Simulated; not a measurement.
Values are calculated unless marked as measured or tabulated.
Pu+, configuration [Rn] 5f6 7s1. Code: a radial shooting solver on a logarithmic mesh with Libxc functionals. Model: scalar-relativistic Kohn-Sham, r2SCAN, spin-unpolarised, spherical densities, finite nucleus; meta-GGA in the generalised Kohn-Sham scheme; Fermi nuclear charge, rms radius 5.8948 fm.

Unscreened Slater integrals over Kohn-Sham orbitals (eV).

integral,value
"F0(5f,5f)",17.875
"F2(5f,5f)",8.6002
"F4(5f,5f)",5.5255
"F6(5f,5f)",4.0251
"F0(5f,7s)",7.9949
"G3(5f,7s)",0.57694
"F0(5f,6p)",15.143
"F2(5f,6p)",6.8756
"G2(5f,6p)",4.9369
"G4(5f,6p)",3.5559
"F0(5f,6s)",17.337
"G3(5f,6s)",5.6378
"F0(7s,7s)",6.3757
"F0(7s,6p)",7.8200
"G1(7s,6p)",0.74839
"F0(7s,6s)",7.9946
"G0(7s,6s)",0.30502
"F0(6p,6p)",13.851
"F2(6p,6p)",7.5549
"F0(6p,6s)",15.178
"G1(6p,6s)",9.4169
"F0(6s,6s)",17.168

Derived for the open shells (J is the average intra-shell exchange parameter used in DFT+U). 5f: F4/F2 = 0.642, F6/F2 = 0.468, J = (286 F2 + 195 F4 + 250 F6)/6435 = 0.7060 eV.

Time and hardware: the calculation behind this took 0.16 s of wall time on one thread (processor not recorded).
